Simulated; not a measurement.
Species: Am+. Configuration: [Rn] 5f(up 5.5, down 1.5) 7s(up 0.5, down 0.5) (fractional occupations, a model configuration).

Method: scalar-relativistic Kohn-Sham, BLYP, spin-polarised, spherical densities, finite nucleus; Fermi nuclear charge, rms radius 5.9048 fm; computed with a radial shooting solver on a logarithmic mesh with Libxc functionals.

Energy parts (eV):
part                       energy
total                  -826334.44
kinetic                 983930.50
electron-nucleus      -2102352.77
Hartree                 305731.10
exchange-correlation    -13643.26

Orbitals (lengths in bohr, moments of r in powers of bohr; r(max) is where P^2 peaks):
orbital  occ.  eigenvalue (eV)   <1/r>    r(max)
1s up       1        -125415.8   130.0  0.007663
1s down     1        -125415.8   130.0  0.007663
2s up       1        -23748.26   30.67   0.04596
2s down     1        -23748.25   30.67   0.04596
2p up       3        -19517.77   25.17   0.03962
2p down     3        -19517.76   25.17   0.03962
3s up       1        -6062.009   11.27    0.1303
3s down     1        -6061.593   11.28    0.1303
3p up       3        -4896.153   9.738    0.1339
3p down     3        -4895.717   9.739    0.1338
3d up       5        -3930.520   9.000    0.1096
3d down     5        -3930.179   9.001    0.1096
4s up       1        -1576.722   4.932    0.2896
4s down     1        -1576.449   4.931    0.2897
4p up       3        -1196.162   4.305    0.3110
4p down     3        -1195.935   4.304    0.3111
4d up       5        -829.2738   3.888    0.3138
4d down     5        -829.0234   3.888    0.3138
4f up       7        -446.7507   3.548    0.2708
4f down     7        -446.3509   3.548    0.2708
5s up       1        -358.9504   2.248    0.5969
5s down     1        -357.6121   2.252    0.5964
5p up       3        -239.4644   1.930    0.6648
5p down     3        -237.7154   1.934    0.6639
5d up       5        -118.0292   1.608    0.7475
5d down     5        -115.9082   1.612    0.7459
5f up     5.5          -9.4514   1.020    0.9577
5f down   1.5          -7.4175  0.9966    0.9578
6s up       1         -57.6882  0.9552     1.264
6s down     1         -55.6420  0.9485     1.266
6p up       3         -29.6407  0.7452     1.524
6p down     3         -28.1348  0.7340     1.534
7s up     0.5          -9.1775  0.3379     3.229
7s down   0.5          -8.9109  0.3313     3.287

The highest occupied level is 5f down at -7.417 eV. The electron density at the nucleus is 8.756e+06 e/bohr^3 (large components only). Spin moment in Bohr magnetons: 4. The density falls to 0.001 e/bohr^3 at r = 4.53 bohr.

The run behind this took 0.35 s of wall time on one thread (processor not recorded).
